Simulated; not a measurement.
Basis-set extrapolation for C2H6O2Si, SMILES `C=C[SiH](O)O` (PBE0-D4/def2-TZVP geometry, frozen core). Multiplicity 1, RHF reference.

```json
{"": "HF", "def2-TZVPP": "-518.093700", "def2-QZVPP": "-518.114063"}
{"": "MP2 correlation", "def2-TZVPP": "-0.923145", "def2-QZVPP": "-0.993256"}
{"": "CCSD(T) correlation", "def2-TZVPP": "-0.993001", "def2-QZVPP": "not run"}
```

Energies in hartree. Use E(X) = E(∞) + A·exp(−7.88·√X) for Hartree–Fock and E(X) = E(∞) + B·X^(−2.97) for correlation, with X = 3 and 4, and add CCSD(T) minus MP2 of the smaller set to the MP2 limit.

**Question.** What is the CCSD(T) energy at the basis-set limit?

**Answer.** HF limit: -518.114063 + (-0.020363) × 0.13774 = -518.11687. MP2 limit: -0.993256 + (-0.070111) × 0.74074 = -1.04519. Higher-order term: -0.993001 − (-0.923145) = -0.06986. Total: -519.23192 hartree, 3.95 eV below CCSD(T)/def2-TZVPP.

Wall times of runs on this molecule (11 atoms): PBE0-D4/def2-TZVPP single point, 2.5 s; CCSD(T)/def2-TZVPP single point, 2.3 min. They ran on 4 threads of Arm Neoverse V2. The hosts were shared, so the times are rough. The program was a development build.
